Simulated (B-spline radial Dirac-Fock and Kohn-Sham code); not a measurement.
**Magnetic form factor of the 5f shell of Bk¹¹⁺**

System: Bk¹¹⁺, configuration 1s2 2s2 2p6 3s2 3p6 3d10 4s2 4p6 4d10 4f14 5s2 5p6 5d10 5f4 6s2 6p2.

The computed values come from an atomic code on a B-spline grid: Dirac-Fock densities. ⟨j_K⟩ is the integral of the 5f radial density with the spherical Bessel function j_K(4πsr), s = sin θ/λ.

```csv
s (Å⁻¹),⟨j0⟩,⟨j2⟩,⟨j4⟩,⟨j6⟩
0,1.0000,0.0000,0.0000,0.0000
0.05,0.9807,0.0077,0.0000,0.0000
0.1,0.9250,0.0295,0.0003,0.0000
0.15,0.8387,0.0623,0.0016,0.0000
0.2,0.7303,0.1012,0.0048,0.0001
0.25,0.6097,0.1411,0.0105,0.0005
0.3,0.4866,0.1772,0.0193,0.0013
0.35,0.3695,0.2056,0.0309,0.0028
0.4,0.2645,0.2242,0.0448,0.0053
0.45,0.1756,0.2322,0.0600,0.0089
0.5,0.1044,0.2301,0.0754,0.0138
0.6,0.0131,0.2019,0.1022,0.0268
0.7,-0.0240,0.1556,0.1183,0.0422
0.8,-0.0272,0.1063,0.1219,0.0570
0.9,-0.0143,0.0635,0.1144,0.0685
1,0.0029,0.0315,0.0996,0.0754
1.1,0.0180,0.0106,0.0812,0.0772
1.2,0.0285,-0.0010,0.0623,0.0747
1.4,0.0354,-0.0057,0.0302,0.0609
1.6,0.0299,0.0009,0.0099,0.0427
```

Radial moments of the shell: ⟨r²⟩ = 1.055, ⟨r⁴⟩ = 1.746, ⟨r⁶⟩ = 4.196 in powers of bohr.
